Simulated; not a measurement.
# Which is lower?

The two ends of one reaction step of C₂H₈AlNO, singlet (PBE0-D4/def2-TZVP).

A:

```json
{"atom": "Al1", "x (Å)": "-0.8457", "y (Å)": "-0.5839", "z (Å)": "0.3400"}
{"atom": "C2", "x (Å)": "0.7356", "y (Å)": "0.4210", "z (Å)": "0.8810"}
{"atom": "C3", "x (Å)": "1.5406", "y (Å)": "1.0384", "z (Å)": "-0.2632"}
{"atom": "N4", "x (Å)": "-1.2760", "y (Å)": "-0.7439", "z (Å)": "-1.3710"}
{"atom": "H5", "x (Å)": "-0.7405", "y (Å)": "-0.3362", "z (Å)": "-2.1203"}
{"atom": "O6", "x (Å)": "-1.8042", "y (Å)": "-1.3044", "z (Å)": "1.5461"}
{"atom": "H7", "x (Å)": "0.4181", "y (Å)": "1.2005", "z (Å)": "1.5842"}
{"atom": "H8", "x (Å)": "1.3730", "y (Å)": "-0.2439", "z (Å)": "1.4765"}
{"atom": "H9", "x (Å)": "0.9395", "y (Å)": "1.7402", "z (Å)": "-0.8485"}
{"atom": "H10", "x (Å)": "1.9066", "y (Å)": "0.2768", "z (Å)": "-0.9577"}
{"atom": "H11", "x (Å)": "2.4147", "y (Å)": "1.5892", "z (Å)": "0.0973"}
{"atom": "H12", "x (Å)": "-2.0675", "y (Å)": "-1.2396", "z (Å)": "-1.7464"}
{"atom": "H13", "x (Å)": "-2.5943", "y (Å)": "-1.8143", "z (Å)": "1.3822"}
```

B:

```csv
atom,x (Å),y (Å),z (Å)
Al1,-1.4367,-0.9360,-0.1019
C2,0.3594,0.8727,-0.1997
C3,1.7658,0.6354,0.3085
N4,-2.6546,-0.0328,-0.8087
H5,0.1283,0.2087,-1.0526
O6,-0.2893,-1.9513,0.6214
H7,0.1886,1.8705,-0.6053
H8,-0.3761,0.8023,0.6223
H9,2.4945,0.7704,-0.4929
H10,1.8712,-0.3768,0.7001
H11,2.0127,1.3386,1.1061
H12,-3.5980,-0.3498,-0.9854
H13,-0.4660,-2.8519,0.8883
```

Basis: def2-TZVPP; cores frozen in the correlated methods. B3LYP uses VWN-RPA correlation.

Task: Which structure is lower at CCSD(T), and by how much? (To be estimated.)

Result: The calculation gives: A, by 2.696 eV (electronic energy, against the other). By their contacts, A is C₂H₈AlNO ([CH3][CH2][Al]([NH2])[OH]) and B is a complex of AlNH₂O ([NH][Al][OH]) + C₂H₆ (CC).

All methods give the same order:

```json
{"method": "SPW92", "E(B) − E(A) (eV)": "2.594"}
{"method": "PBE-D4", "E(B) − E(A) (eV)": "2.517"}
{"method": "BLYP-D4", "E(B) − E(A) (eV)": "2.457"}
{"method": "r2SCAN-D4", "E(B) − E(A) (eV)": "2.653"}
{"method": "B97M-V", "E(B) − E(A) (eV)": "2.704"}
{"method": "PBE0-D4", "E(B) − E(A) (eV)": "2.770"}
{"method": "B3LYP-D4", "E(B) − E(A) (eV)": "2.680"}
{"method": "r2SCAN0-D4", "E(B) − E(A) (eV)": "2.835"}
{"method": "BHLYP-D4", "E(B) − E(A) (eV)": "2.938"}
{"method": "CAM-B3LYP-D4", "E(B) − E(A) (eV)": "2.827"}
{"method": "wB97X-V", "E(B) − E(A) (eV)": "2.860"}
{"method": "wB97M-V", "E(B) − E(A) (eV)": "2.782"}
{"method": "B2PLYP", "E(B) − E(A) (eV)": "2.667"}
{"method": "PBE-QIDH", "E(B) − E(A) (eV)": "2.834"}
{"method": "RPA on PBE", "E(B) − E(A) (eV)": "2.595"}
{"method": "HF", "E(B) − E(A) (eV)": "3.180"}
{"method": "MP2", "E(B) − E(A) (eV)": "2.652"}
{"method": "CCSD", "E(B) − E(A) (eV)": "2.813"}
{"method": "CCSD(T)", "E(B) − E(A) (eV)": "2.696"}
```

No T1 diagnostic of these runs exceeds 0.016.

Labels in which every atom is bracketed show which atoms are joined, not bond orders.

For scale, one of the runs: CCSD(T)/def2-TZVPP, 278 basis functions, launched by `dft run in.yaml --threads 8 --pin off --events-out ev --progress --plain --max-ram 19148MiB`. Hardware: 8 CPU threads of a Oxide Virtual Turin-like, shared host. Wall time 120 s; peak host memory 7.9 GiB.
